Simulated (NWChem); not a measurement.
|  | SMILES | formula | geometry optimised at |
|---|---|---|---|
| A | [Br][Pb][I] | PbIBr, singlet | PBE-D3(BJ)/def2-SVP |
| B | [C@@H](Br)(Cl)C | C2H4BrCl | PBE0/def2-SVP |
| C | [SiH3]/C=C\Cl | C2H5ClSi | PBE0/def2-SVP |
| D | C=C(F)[SiH2]O | C2H5FOSi | B3LYP/6-31G* (spherical d) |

Problem. Rank by dipole moment, lowest first, as NWChem gives it at B3LYP/def2-SVP; def2 core potentials past Kr. Flexible species stand in one conformer each, which need not be the lowest.

Solution. D (0.21 D), C (1.29 D), B (1.87 D), A (4.04 D)
